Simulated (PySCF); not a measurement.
This PySCF input asks for the NMR shieldings of SMILES B[AsH]Bc1cccs1, C4H7AsB2S; the geometry comes from GFN2-xTB.

```python
import basis_set_exchange as bse
import numpy as np
from pyscf import gto, dft
from pyscf.prop import nmr

atoms = """
B     2.858962    0.442137   -0.825829
As    2.434330   -0.743192    0.650464
B     0.663754   -1.292660   -0.006206
C    -0.522965   -0.335444    0.014932
C    -1.781940   -0.511446   -0.519504
C    -2.652140    0.572851   -0.327576
C    -2.066623    1.587968    0.369109
S    -0.446632    1.234605    0.781754
H     2.211191    1.405348   -0.995153
H     3.802028    0.279817   -1.501681
H     3.249674   -1.956520    0.262971
H     0.473319   -2.394073   -0.368485
H    -2.061147   -1.409748   -1.042726
H    -3.667008    0.604016   -0.683111
H    -2.499217    2.524331    0.663472
"""
names = dict.fromkeys(["B", "As", "C", "S", "H"], "pcSseg-1")
basis = {el: gto.basis.parse(bse.get_basis(n, elements=[el], fmt="nwchem")) for el, n in names.items()}
mol = gto.M(atom=atoms, basis=basis, charge=0, verbose=0)
mf = dft.RKS(mol, xc="PBE0")
mf.grids.level = 2
mf.grids.alignment = dft.numint.BLKSIZE   # the property module wants whole blocks of grid points
mf.conv_tol = 1e-9
mf.kernel()

calc = nmr.RKS(mf)   # GIAO
C = mf.mo_coeff
Co = C[:, mf.mo_occ > 0]
resp = mf.gen_response(singlet=True, hermi=2)
def vind(x):   # induced exchange potential for any number of trial vectors
    d = np.einsum("pi,xij,qj->xpq", C, 2 * x.reshape(-1, C.shape[1], Co.shape[1]), Co, optimize=True)
    return np.einsum("xpq,pi,qj->xij", resp(d - d.transpose(0, 2, 1)), C, Co, optimize=True).ravel()
mo1, _ = nmr.rhf.solve_mo1(calc, with_cphf=vind)
sigma = calc.kernel(mo1)
for i, s in enumerate(sigma):   # ppm
    w = np.linalg.eigvalsh((s + s.T) / 2)
    print("%2d %-2s iso %8.1f  s11 %8.1f  s22 %8.1f  s33 %8.1f" % (i, mol.atom_pure_symbol(i), w.mean(), *w))
```

**Question.** What are the results?

**Answer.** 
```
 0 B  iso      5.2  s11    -94.3  s22    -21.0  s33    130.8
 1 As iso   1434.7  s11    909.3  s22   1664.2  s33   1730.5
 2 B  iso     32.1  s11    -40.7  s22     17.9  s33    119.0
 3 C  iso     27.4  s11    -48.4  s22     -5.5  s33    136.2
 4 C  iso     39.3  s11    -33.8  s22     10.8  s33    140.9
 5 C  iso     54.1  s11    -26.9  s22     40.4  s33    148.8
 6 C  iso     36.8  s11    -63.8  s22     30.8  s33    143.5
 7 S  iso    230.9  s11     78.9  s22    218.4  s33    395.2
 8 H  iso     22.7  s11     12.9  s22     25.7  s33     29.7
 9 H  iso     22.5  s11     13.8  s22     25.9  s33     27.9
10 H  iso     26.6  s11     20.2  s22     22.4  s33     37.2
11 H  iso     23.6  s11     19.0  s22     23.1  s33     28.8
12 H  iso     24.0  s11     20.9  s22     24.1  s33     27.0
13 H  iso     24.3  s11     21.3  s22     24.5  s33     27.2
14 H  iso     23.7  s11     21.2  s22     23.1  s33     26.8
```

These numbers come from an equivalent density-fitted implementation of the same equations, which agrees with the script to about 0.01 ppm for H and up to a few tenths of a ppm for heavy atoms, so last digits may differ.

Relativistic effects, spin–orbit coupling among them, are left out; they matter for As and for the light atoms bonded to it.

Size and cost of the density-fitted run: 202 basis functions, 66 s wall time on 1 thread of an Arm Neoverse N1, shared host; peak memory 0.87 GiB.
